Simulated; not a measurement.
`C[O+](C)[B-](Cl)(Cl)Cl`. Total charge 0; spin multiplicity 1.

```csv
atom,x (Å),y (Å),z (Å)
C1,-0.3143,1.3944,-0.1145
O2,-0.1346,0.0445,0.3656
C3,-1.1619,-0.8262,-0.1553
B4,1.3777,-0.5320,0.3445
Cl5,2.3782,0.6803,1.2488
Cl6,1.8208,-0.6661,-1.4219
Cl7,1.3053,-2.1329,1.1932
H8,-1.3107,1.7127,0.1871
H9,0.4472,2.0050,0.3577
H10,-0.2045,1.4083,-1.1995
H11,-1.0093,-1.8024,0.2914
H12,-1.0730,-0.8786,-1.2411
H13,-2.1209,-0.4068,0.1441
```

Question: List the harmonic frequencies (cm⁻¹, unscaled) at PBE0-D4/def2-TZVP. (Best estimate.)

Answer: the program gave: 56, 154, 159, 186, 191, 249, 260, 277, 354, 374, 397, 495, 603, 803, 843, 906, 1059, 1155, 1179, 1207, 1275, 1441, 1466, 1472, 1486, 1489, 1506, 3077, 3082, 3171, 3171, 3220, 3220.

Question: Is this a minimum?

Answer: Yes, all 33 modes are real.

Question: Give the ideal-gas thermochemistry at 298.15 K and 1 bar (rigid rotor, harmonic oscillator; point group Cs, symmetry number 1).

Answer: Zero-point energy 239.2 kJ/mol; H(298) − E = 265.8 kJ/mol; entropy 397.4 J/(mol·K), of which translation 172.4, rotation 123.2, vibration 101.8; G(298) − E = 147.3 kJ/mol. Modes under 100 cm⁻¹ are hindered rotations or soft bends, so the harmonic entropy is rough.

Question: And at 400, 500, 600, 800 and 1000 K?

Answer: 
| T (K) | H − E (kJ/mol) | S (J/mol/K) | G − E (kJ/mol) |
| --- | --- | --- | --- |
| 400 | 281.0 | 441.2 | 104.6 |
| 500 | 298.1 | 479.3 | 58.5 |
| 600 | 317.0 | 513.7 | 8.8 |
| 800 | 359.1 | 574.0 | -100.1 |
| 1000 | 405.5 | 625.7 | -220.2 |

Wall times of runs on this molecule (13 atoms): PBE0-D4/def2-TZVP relaxation, 58 s; PBE0-D4/def2-TZVP vibrational analysis, 7.4 min. They ran on 4 threads of Arm Neoverse V2. The hosts were shared with other jobs. The program was a development build.
